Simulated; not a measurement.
B(PF3)H3 (BPH₃F₃). Total charge 0; singlet. Geometry relaxed at B3LYP-D4/def2-SVP.

```xyz
8

B     0.383   -1.009    0.242
P    -0.262    0.686   -0.165
F    -1.665    0.795   -0.876
F     0.599    1.590   -1.129
F    -0.484    1.695    1.025
H     1.458   -0.767    0.756
H     0.438   -1.545   -0.848
H    -0.466   -1.446    0.995
```

Problem. Estimate the harmonic wavenumbers at RKS B3LYP-D4/def2-SVP (unscaled). Is this a minimum?

Solution. 171, 171, 191, 345, 345, 423, 596, 697, 698, 926, 945, 945, 1071, 1107, 1107, 2448, 2557, 2559 cm⁻¹. Yes, no mode is imaginary beyond noise. Zero-point energy 103.5 kJ/mol. Hardware: 4 threads of Intel Xeon on a shared host. Wall time 2.1 min.
